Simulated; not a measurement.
Values are calculated unless marked as measured or tabulated.
Species: Nd2+. Configuration: [Xe] 4f(5/2: 3, 7/2: 0) 6s1 (not the ground configuration). Level of theory: Dirac Kohn-Sham, BLYP, spin-unpolarised, spherical densities, finite nucleus; Fermi nuclear charge, rms radius 4.9123 fm (a radial shooting solver on a logarithmic mesh with Libxc functionals).

Radial electron density D(r) = 4 pi r^2 rho(r):

```
   r/bohr * D(r) (the largest magnitude, 104, reaches the edge; | marks zero)
  0.00378 |            *
 0.005123 |                   *
 0.006887 |                          *
 0.009334 |                                  *
  0.01265 |                                        *
  0.01701 |                                          *
  0.02305 |                                       *
  0.03099 |                                     *
    0.042 |                                        *
  0.05692 |                                                  *
  0.07653 |                                                      *
   0.1037 |                                              *
   0.1406 |                                        *
    0.189 |                                              *
   0.2561 |                                        *
   0.3444 |                     *
   0.4667 |                  *
   0.6325 |                   *
   0.8504 |           *
    1.152 |     *
    1.549 |   *
      2.1 | *
    2.846 |*
    3.826 *
    5.186 *
    7.028 *
    9.449 *
```

D(r) has 4 maxima, at r = 0.0165, 0.0729, 0.205, 0.565 bohr, and minima at 0.0320, 0.135, 0.411 bohr, inside which lie 2.02, 11.22, 29.09 electrons.

The calculation behind this took 0.47 s on one thread (processor not recorded).
